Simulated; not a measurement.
Basis-set extrapolation for `CN1C(=O)C=CC1=O` (PBE0-D4/def2-TZVP geometry, frozen core). Multiplicity 1, RHF reference.

```csv
,def2-TZVPP,def2-QZVPP
HF,-396.597058,-396.614269
MP2 correlation,-1.432015,-1.533141
CCSD(T) correlation,-1.522655,not run
```

Energies in hartree. Use E(X) = E(∞) + A·exp(−7.88·√X) for Hartree–Fock and E(X) = E(∞) + B·X^(−2.97) for correlation, with X = 3 and 4, and add CCSD(T) minus MP2 of the smaller set to the MP2 limit.

Problem. What is the CCSD(T) energy at the basis-set limit?

Solution. HF limit: -396.614269 + (-0.017211) × 0.13774 = -396.61664. MP2 limit: -1.533141 + (-0.101126) × 0.74074 = -1.60805. Higher-order term: -1.522655 − (-1.432015) = -0.09064. Total: -398.31533 hartree, 5.32 eV below CCSD(T)/def2-TZVPP.

Wall-clock time of a run on this molecule: PBE0-D4/def2-TZVP vibrational analysis, 3.8 min. It ran on one NVIDIA H100 GPU, with 2 threads of AMD EPYC 7R13. Shared host and GPU; development build.
